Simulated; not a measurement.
Reaction (formal exchange of groups at a B–N bond): `CB(N)O` + `CCC(C)CO` → `CB(O)CO` + `CCC(C)N`

Program: an electronic-structure code. Geometries: PBE0-D4/def2-TZVP. ΔE: electronic, gas phase. CCSD(T)/CBS adds triple-zeta CCSD(T) − MP2 to the extrapolated MP2 energy (def2 sets, frozen cores). This one scheme is used for every species. Each species was taken in one conformer, which may not be the lowest.

```json
{"species": "`CB(N)O`", "CCSD(T)/CBS(def2) energy (Eh)": "-196.45123"}
{"species": "`CCC(C)CO`", "CCSD(T)/CBS(def2) energy (Eh)": "-272.66715"}
{"species": "`CB(O)CO`", "CCSD(T)/CBS(def2) energy (Eh)": "-255.51721"}
{"species": "`CCC(C)N`", "CCSD(T)/CBS(def2) energy (Eh)": "-213.54258"}
```

Task: Work out ΔE.

Result: ΔE = (-255.51721) + (-213.54258) − (-196.45123) − (-272.66715) = 0.05859 Eh = +153.8 kJ/mol.

Largest T1 diagnostic among the species: 0.012.

From PBE to PBE0 (25 % exact exchange), in def2-TZVPP and without D4, ΔE moves by +4.4 kJ/mol.

Wall-clock times of runs on species here: PBE0-D4/def2-TZVP vibrational analysis (2 runs), 2.7 to 4 min each. They ran on 2 to 4 threads of Intel Xeon Platinum 8375C (where recorded). Some shared hosts; development build.
